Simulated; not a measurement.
The numbers below are computed, except where a source is named.
Ag, configuration [Kr] 4d8 5s1 4f2 (not the ground configuration).

Level of theory: Dirac Kohn-Sham, RPBE, spin-unpolarised, spherical densities, finite nucleus; open shells are shared between the two j in proportion to 2j + 1; Fermi nuclear charge, rms radius 4.5454 fm (a radial shooting solver on a logarithmic mesh with Libxc functionals).

Energy parts (hartree):
total: -5316.19883
kinetic: 5563.55560
electron-nucleus: -12857.04333
Hartree: 2126.19736
exchange-correlation: -148.90847

Orbitals (lengths in bohr, moments of r in powers of bohr; <r^-3> diverges for s and p1/2; r(90%) holds 90 % of the orbital's charge):
orbital      occ.  eigenvalue (hartree)    <r^-3>  r(90%)   <1/r>  small-component weight
1s1/2           2             -931.1570         -  0.0558   49.44                2.96e-02
2s1/2           2             -137.7759         -   0.208   11.39                6.21e-03
2p1/2           2             -128.0759         -   0.187   11.37                6.22e-03
2p3/2           4             -121.6339      3494   0.194   10.68                5.97e-03
3s1/2           2             -25.93378         -   0.543   3.985                1.75e-03
3p1/2           2             -22.07752         -   0.542   3.889                1.69e-03
3p3/2           4             -20.94016     627.4   0.558   3.723                1.62e-03
3d3/2           4             -14.12234     96.39   0.544   3.558                1.51e-03
3d5/2           6             -13.89325     90.74   0.549   3.515                1.49e-03
4s1/2           2              -4.28558         -    1.31   1.529                4.46e-04
4p1/2           2              -3.06418         -    1.43   1.411                3.90e-04
4p3/2           4              -2.87334     105.3    1.47   1.359                3.71e-04
4d3/2         3.2              -1.00507     10.40    1.96   1.060                2.40e-04
4d5/2         4.8              -0.98100     9.695    1.99   1.047                2.35e-04
4f5/2    0.857143              -0.02281  0.002757    15.4  0.1103                2.65e-06
4f7/2     1.14286              -0.02281  0.002753    15.4  0.1103                2.65e-06
5s1/2           1              -0.60395         -    3.61  0.5215                6.87e-05

The highest occupied level is 4f7/2 at -0.621 eV. The electron density at the nucleus is 1.458e+05 e/bohr^3.

Run time: the run behind this needed 0.17 s of wall time on one thread (processor not recorded).
